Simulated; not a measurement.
Species: I4+. Configuration: [Kr] 4d10 5s1.75 5p1 6p0.25 (fractional occupations, a model configuration). All-electron calculation, Dirac Kohn-Sham, LDA (Slater exchange, Perdew-Wang correlation), spin-unpolarised, spherical densities, finite nucleus; open shells fill j = l - 1/2 first; Fermi nuclear charge, rms radius 4.75 fm. Program: a radial shooting solver on a logarithmic mesh with Libxc functionals.

Normalised radial functions P(r) = r R(r) (large component), r in bohr:

r,4p3/2,5s1/2,5d3/2
0.004949,0.0178,0.0931,0.0001
0.007746,0.0398,0.1180,0.0004
0.01222,0.0863,0.1322,0.0013
0.01913,0.1723,0.1130,0.0042
0.03018,0.3100,0.0318,0.0129
0.04723,0.4539,-0.1081,0.0359
0.07393,0.4504,-0.2134,0.0869
0.1166,0.0634,-0.0948,0.1689
0.1826,-0.5719,0.2310,0.2194
0.288,-0.5858,0.2378,0.1019
0.4508,0.5030,-0.3079,-0.1987
0.7113,1.2918,-0.3558,-0.3460
1.113,0.7825,0.4989,-0.0043
1.743,0.1639,0.8804,0.5493
2.749,0.0083,0.3856,0.6681
4.303,0.0001,0.0437,0.2782
6.789,0.0000,0.0007,0.0280
10.63,0.0000,0.0000,0.0004

4p3/2: eigenvalue -170.52 eV, 2 radial nodes at r = 0.122, 0.378 bohr, <r> = 0.799 bohr, 90 % of the charge inside 1.17 bohr. 5s1/2: eigenvalue -59.088 eV, 4 radial nodes at r = 0.0339, 0.134, 0.358, 0.877 bohr, <r> = 1.77 bohr, 90 % of the charge inside 2.53 bohr. 5d3/2 (empty): eigenvalue -29.052 eV, 2 radial nodes at r = 0.341, 1.12 bohr, <r> = 2.63 bohr, 90 % of the charge inside 3.82 bohr.

Cost: the run behind this took 0.18 s on one thread (processor not recorded).
